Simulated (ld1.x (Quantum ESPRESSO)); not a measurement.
Transferability test, RRKJ potential for cobalt (Co)

```
Element                 : Co (Z = 27)
Generator               : ld1.x (Quantum ESPRESSO) 7.5
Type                    : norm-conserving RRKJ (Kleinman–Bylander form)
Functional              : PBEsol
Relativity              : scalar-relativistic
Frozen core             : [Ne]
Valence charge          : 17
Reference configuration : 3s2 3p6 3d7 4s1 4p0 (charge +1)
Partial waves           : 3p (bound): rc 1.10 bohr; 3d (bound): rc 0.80 bohr; 3s (bound): rc 1.10 bohr
Local potential         : the s channel
Core correction         : none
```

Occupied shells without a wave of their own: 4s. They enter only through the test configuration that unscreens the potential.

Energies are relative to the spin-unpolarised reference configuration 3s2 3p6 3d7 4s1 4p0; without spin polarisation the order of configurations can differ from experiment.

```json
{"valence configuration": "3s2 3p6 3d7 4s2 4p0", "charge": "0", "ΔE all-electron (eV)": "-9.045", "error AE − PS (meV)": "+471"}
{"valence configuration": "3s2 3p6 3d7 4s0 4p0", "charge": "+2", "ΔE all-electron (eV)": "16.697", "error AE − PS (meV)": "-776"}
{"valence configuration": "3s2 3p6 3d6 4s0 4p0", "charge": "+3", "ΔE all-electron (eV)": "52.534", "error AE − PS (meV)": "-1142"}
{"valence configuration": "3s2 3p6 3d7 4s1 4p1", "charge": "0", "ΔE all-electron (eV)": "-4.662", "error AE − PS (meV)": "+72"}
{"valence configuration": "3s2 3p6 3d7 4s1.5 4p0", "charge": "+0.5", "ΔE all-electron (eV)": "-5.433", "error AE − PS (meV)": "+269"}
{"valence configuration": "3s2 3p6 3d6 4s2 4p1", "charge": "0", "ΔE all-electron (eV)": "0.646", "error AE − PS (meV)": "+828"}
{"valence configuration": "3s2 3p6 3d5 4s0 4p0", "charge": "+4", "ΔE all-electron (eV)": "107.848", "error AE − PS (meV)": "-1505"}
```

Levels in the configuration 3s2 3p6 3d7 4s1 4p1:

```
level  all-electron (eV)  pseudo (eV)
   3s           -103.990     -103.915
   3p            -67.368      -67.292
   3d            -10.028       -9.951
   4s             -6.634       -7.108
   4p             -2.117       -2.161
```

The 4s level has no wave, so the channel is fitted at the deeper level alone: the likely source of the large errors.

The potential misses its own reference levels by up to 0.6 eV.

The calculation behind this took 1.5 s on one thread (processor not recorded).
